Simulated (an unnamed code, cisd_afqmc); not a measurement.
System: AlH3S, charge 0, singlet. AlH3S (SMILES [AlH2][SH]).
B3LYP-D3(BJ)/def2-TZVP minimum from the unnamed code:
```xyz
5

Al    -0.7016    -0.8662     0.1235
H     -0.1212    -2.2276     0.6550
H     -2.2113    -0.6261    -0.2525
S      0.7274     0.7787    -0.0916
H     -0.1860     1.6563    -0.5424
```

Atomisation energy term by term, kcal/mol (programs: unnamed code, cisd_afqmc). Open shells are spin-unrestricted; no spin-orbit coupling. Cores are frozen in correlated methods. Rows without X2C or -DK are non-relativistic. The Monte Carlo rows (phaseless AFQMC, CISD trial, step 0.005/hartree) carry one-sigma bars that omit the constraint's bias. Outlying blocks are dropped, and bars are widened where a walk drifts. Over all cases where full CI ran beside it in this data, AFQMC minus full CI had a median of +0.1 mEh and passed +0.4 mEh in a tenth of the cases. CBS(X,Y): correlation extrapolated as X^-3, Hartree-Fock from the larger set (Q,5: extrapolated as (X+1)exp(-9√X)). A bracket is a step between two methods taken in the basis named. '+ core + X2C': CCSD(T) terms for core correlation (cc-pwCVTZ, 1s frozen past Ne) and scalar relativity (cc-pVTZ-DK). For partners of very few electrons the exact lower level stands in for a higher one.

```
term                                                basis  kcal/mol
-----------------------  --------------------------------  --------
Hartree-Fock                 CBS(cc-pV(Q+d)Z,cc-pV(5+d)Z)    234.85
CCSD correlation             CBS(cc-pV(Q+d)Z,cc-pV(5+d)Z)     75.00
(T)                          CBS(cc-pV(Q+d)Z,cc-pV(5+d)Z)      4.02
CCSDT(Q) - CCSD(T)                            cc-pV(T+d)Z      0.10
CCSDTQ - CCSDT(Q)                             cc-pV(D+d)Z     -0.01
core correlation                                cc-pwCVTZ     -0.49
scalar relativity                         X2C, cc-pVTZ-DK     -0.80
minus zero-point energy  B3LYP-D3(BJ)/def2-TZVP, harmonic    -14.21
sum: D0                                                       298.5
```

The step beyond CCSD(T) by other levels: CCSDTQ in cc-pV(D+d)Z 0.28; AFQMC/CISD in cc-pV(D+d)Z 0.26 ± 0.31; CCSDT(Q) in cc-pV(D+d)Z 0.28 kcal/mol.
